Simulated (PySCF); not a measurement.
## Finite-field polarisability of Au⁺ (gold, charge +1)

[Xe] 4f14 5d10, closed-shell 1S. Calculation: PySCF 2.14, in def2-TZVPPD with the def2 core potential (60 electrons) (6s5p3d2f1g, 59 functions); a scalar-relativistic core potential. Frozen: 5s2 5p6. Energy changes in a uniform field (μhartree):

```csv
axis,F (au),HF,MP2,CCSD,CCSD(T)
x,0.0044,-101.371,-106.378,-105.273,-106.584
x,0.0088,-405.640,-425.715,-421.288,-426.546
```

(1) Derive α along x at CCSD(T) from the two fields.

(2) And the mean polarisability at each level?

Answers

(1) With ΔE = −αF²/2 − γF⁴/24, α = −(16 ΔE(F) − ΔE(2F))/(6F²) = 11.01 bohr³.

(2) HF 10.47, MP2 10.99, CCSD 10.87, CCSD(T) 11.01 bohr³.
